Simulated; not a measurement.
Series TiX4: PBE0-D4/def2-SVP single points on relaxed structures, gas phase. Binding counts from free atoms in the multiplicity of their measured ground term, without zero-point energy. Names give formal oxidation states. The structures are stationary points that may keep the symmetry of their start.

```csv
species,atoms,state,geometry,HOMO (eV),LUMO (eV),gap (eV),binding per atom (eV),point group (within 0.1 Å)
TiCl4,5,singlet,PBE-D4/def2-SVP,-9.55,-3.89,5.66,3.61,Td
TiF4,5,singlet,PBE-D4/def2-SVP,-12.29,-3.22,9.07,4.88,Td
Ti(OH)4 (TiO4H4),9,singlet,PBE-D4/def2-SVP,-8.67,-1.02,7.65,4.20,–
Ti(NCO)4 (TiC4N4O4),13,singlet,PBE-D4/def2-SVP,-8.91,-3.66,5.26,5.85,–
Ti(NMe2)4 (C8H24N4Ti),37,singlet,r2SCAN-D4/def2-SVP,-5.68,-0.40,5.28,4.05,–
```

(1) Estimate the rows for TiBr4 (singlet, PBE0-D4/def2-SVP geometry); TiH4 (singlet, B3LYP-D4/def2-TZVP geometry).

(1) 
| species | atoms | state | geometry | HOMO (eV) | LUMO (eV) | gap (eV) | binding per atom (eV) | point group (within 0.1 Å) |
| --- | --- | --- | --- | --- | --- | --- | --- | --- |
| TiBr4 | 5 | singlet | PBE0-D4/def2-SVP | -8.70 | -3.75 | 4.95 | 3.18 | Td |
| TiH4 | 5 | singlet | B3LYP-D4/def2-TZVP | -8.88 | -2.85 | 6.03 | 2.03 | Td |

The gap (eV) runs from 4.95 (TiBr4) to 9.07 (TiF4).

Time and hardware: 21 of the runs behind this (inputs of 5 to 37 atoms) needed 0.35 to 43 s of wall time each (median 5 s), on 2 to 4 threads of various AMD EPYC, Arm Neoverse and Intel Xeon processors, plus one NVIDIA H100 GPU for 5 of the runs. The hosts and some GPUs were shared, and the program was a development build.
